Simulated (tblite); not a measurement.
Compound: C₄H₁₁BrOSi.
Numbering: `[CH3:1][CH2:2][O:3][Si@@H:4]([Br:5])[CH2:6][CH3:7]` (hydrogens: H8, H9, H10 on C1; H11, H12 on C2; H13 on Si4; H14, H15 on C6; H16, H17, H18 on C7)

Computed with GFN2-xTB (tblite), gas phase: L-BFGS steps from a force-field or distance-geometry start until the largest atomic force falls under 0.01 eV/Å.

At the end of the run (lengths in Å): O3–Si4 1.609, C2–O3 1.402, C6–H15 1.092, Si4–Br5 2.225, C2–H11 1.097, C1–H10 1.088, C6–H14 1.090, C2–O3–Si4 129.9°, O3–Si4–C6 105.8°, Si4–C6–C7 111.8°, Br5–Si4–C6 110.0°, C1–C2–O3–Si4 68°, C2–O3–Si4–Br5 48°, O3–Si4–C6–C7 180°, H11–C2–O3–Si4 -54°, H13–Si4–O3–C2 -66°.

**Question.** These geometries were met on the way; a selection of coordinates is given. Order them by energy above the end point, lowest first.
A. O3–Si4 1.605, C2–O3 1.403, C6–H15 1.088, Si4–Br5 2.225, C2–H11 1.096, C1–H10 1.087, C6–H14 1.089, C2–O3–Si4 133.3°, O3–Si4–C6 104.3°, Si4–C6–C7 116.5°, Br5–Si4–C6 114.6°, C1–C2–O3–Si4 131°, C2–O3–Si4–Br5 53°, O3–Si4–C6–C7 -126°, H11–C2–O3–Si4 8°, H13–Si4–O3–C2 -60°
B. O3–Si4 1.718, C2–O3 1.358, C6–H15 1.134, Si4–Br5 2.253, C2–H11 1.132, C1–H10 1.118, C6–H14 1.121, C2–O3–Si4 114.1°, O3–Si4–C6 107.4°, Si4–C6–C7 112.2°, Br5–Si4–C6 109.5°, C1–C2–O3–Si4 180°, C2–O3–Si4–Br5 -2°, O3–Si4–C6–C7 -148°, H11–C2–O3–Si4 62°, H13–Si4–O3–C2 -125°
C. O3–Si4 1.616, C2–O3 1.416, C6–H15 1.093, Si4–Br5 2.246, C2–H11 1.094, C1–H10 1.084, C6–H14 1.091, C2–O3–Si4 125.9°, O3–Si4–C6 111.3°, Si4–C6–C7 114.6°, Br5–Si4–C6 108.3°, C1–C2–O3–Si4 -179°, C2–O3–Si4–Br5 -4°, O3–Si4–C6–C7 -142°, H11–C2–O3–Si4 59°, H13–Si4–O3–C2 -114°
D. O3–Si4 1.606, C2–O3 1.404, C6–H15 1.091, Si4–Br5 2.230, C2–H11 1.094, C1–H10 1.089, C6–H14 1.090, C2–O3–Si4 130.3°, O3–Si4–C6 106.1°, Si4–C6–C7 114.3°, Br5–Si4–C6 110.2°, C1–C2–O3–Si4 125°, C2–O3–Si4–Br5 62°, O3–Si4–C6–C7 -124°, H11–C2–O3–Si4 4°, H13–Si4–O3–C2 -50°
E. O3–Si4 1.607, C2–O3 1.431, C6–H15 1.087, Si4–Br5 2.265, C2–H11 1.092, C1–H10 1.084, C6–H14 1.086, C2–O3–Si4 117.2°, O3–Si4–C6 107.9°, Si4–C6–C7 112.2°, Br5–Si4–C6 108.8°, C1–C2–O3–Si4 180°, C2–O3–Si4–Br5 -2°, O3–Si4–C6–C7 -148°, H11–C2–O3–Si4 60°, H13–Si4–O3–C2 -124°

**Answer.** D (0.132 eV), A (0.216 eV), C (0.356 eV), E (0.579 eV), B (0.964 eV).

```json
{"step": "64", "E above end (eV)": "0.132", "rms distance from the end, all atoms (Å)": "1.103", "largest force (eV/Å)": "0.162", "rms shift of all bonds from the end (Å)": "0.003"}
{"step": "47", "E above end (eV)": "0.216", "rms distance from the end, all atoms (Å)": "1.144", "largest force (eV/Å)": "0.191", "rms shift of all bonds from the end (Å)": "0.003"}
{"step": "11", "E above end (eV)": "0.356", "rms distance from the end, all atoms (Å)": "1.273", "largest force (eV/Å)": "0.258", "rms shift of all bonds from the end (Å)": "0.009"}
{"step": "2", "E above end (eV)": "0.579", "rms distance from the end, all atoms (Å)": "1.277", "largest force (eV/Å)": "0.863", "rms shift of all bonds from the end (Å)": "0.013"}
{"step": "0", "E above end (eV)": "0.964", "rms distance from the end, all atoms (Å)": "1.283", "largest force (eV/Å)": "3.046", "rms shift of all bonds from the end (Å)": "0.037"}
```

Rows stand in the order of the answer.

Timing: the GFN2-xTB geometry optimisation behind this (18 atoms in its input) took 3.1 s of wall time on one thread of Arm Neoverse N1, with a peak memory of 0.18 GiB. The host was shared with other jobs.
